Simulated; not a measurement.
Spin polarisation of the 5f3 shell in U. Start: [Rn] 5f(up 1.5, down 1.5) 6d(up 0.5, down 0.5) 7s2; electrons of 5f are moved from spin down to spin up, other shells keep equal spins. Calculated with a radial shooting solver on a logarithmic mesh with Libxc functionals: scalar-relativistic Kohn-Sham, PBE, spin-polarised, spherical densities, point nucleus. Estimate the energy gained and the exchange splitting at a moment of 3 Bohr magnetons.

Answer. At moment 3 the spin-polarisation energy is -1.183 eV and the 5f exchange splitting 1.573 eV, that is 0.524 eV per Bohr magneton; E = -I m^2/4 would give I = 0.526 eV.

Run times: two timed runs behind this needed 0.44 s of wall time each, on one thread (processor not recorded).
